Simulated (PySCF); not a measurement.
# Heteronuclear NMR

Bonds (- single, = double, # triple, : aromatic): O1-C2 1.344 Å, C2:C3 1.391 Å, C3:C4 1.382 Å, C4:C5 1.389 Å, C5:C6 1.385 Å, C6:C7 1.384 Å, C7-Br8 1.893 Å, C7:C2 1.394 Å. O1 carries H9; C3 carries H10; C4 carries H11; C5 carries H12; C6 carries H13.

Computed data (PySCF): σ from GIAO-B97-2/pcSseg-2, structure optimised with PBE0-D3(BJ)/def2-TZVP. No solvent model, one computed conformer, non-relativistic Hamiltonian.

What are the ¹⁷O shifts?

## Answers


| atoms | environment | σ (ppm) | δ (ppm) |
| --- | --- | --- | --- |
| O1 | phenol-type oxygen | 201.4 | 83.3 |

Shieldings were converted by a linear fit to measured shifts: ¹⁷O (scatter 12.2 ppm rms vs liquid water, solution or neat liquid). Occasional misses reach two or three times the rms, and more in compound classes unlike the fitted ones.

On a 600 MHz spectrometer ¹⁷O resonates near 81.3 MHz, so 1 ppm is 81.3 Hz.

Relativistic effects, spin–orbit coupling among them, are left out; they matter for Br and for the light atoms bonded to it.

Cost: the B97-2/pcSseg-2 NMR shielding run behind this (13 atoms in its input) needed 2.7 min of wall time on 2 threads of Intel Xeon at 2.5 GHz, with a peak memory of 3 GiB. The host was shared, so the time is rough.
